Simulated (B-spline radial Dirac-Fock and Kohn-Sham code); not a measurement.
**Es⁴⁺: non-radiative channels of the L2 vacancy**

System: einsteinium as Es⁴⁺, configuration [Rn] 5f9, inside a Watson sphere of charge -4 and radius 2.4 Å (a model of the Madelung potential; inside it an electron's potential energy is raised by 24.0 eV).

Level of theory: a relativistic independent-particle model: LDA orbitals of the hole state, radiative multipoles to third order, Auger rates from the Coulomb interaction with a continuum orbital, Dirac-Fock energies; a radial finite-basis atomic code. Kinetic energies are configuration averages from the vacuum level; the two-hole energies are estimated from single-hole states.

```
transition  kinetic energy (eV)  width (meV)  share (%)
   L2-L3M3                47.53          228        3.9
   L2-L3M4                673.7         1310       22.4
   L2-L3M5                936.0          285        4.9
   L2-L3N2               3688.2          268        4.6
   L2-L3N4               4355.6          270        4.6
   L2-M1M2              12180.4          162        2.8
   L2-M2M3              13894.5          364        6.2
   L2-M2M5              14782.6          217        3.7
   L2-M3M4              15840.2          177        3.0
   L2-M4M5              16727.1          482        8.2
```

Coster-Kronig rates are the weakest part of this model and often come out 1.5 to 2.5 times too large. The listed channels hold 64 % of the non-radiative rate. Summed by principal shells, of 5.86 eV in all: LMM 32.8 %, LLM 31.2 %, LMN 14.9 %, LLN 12.0 %, LMO 3.4 %, LLO 2.7 %.

Values without a named source are computed, but for edge energies of neutral atoms, which are taken from tables.
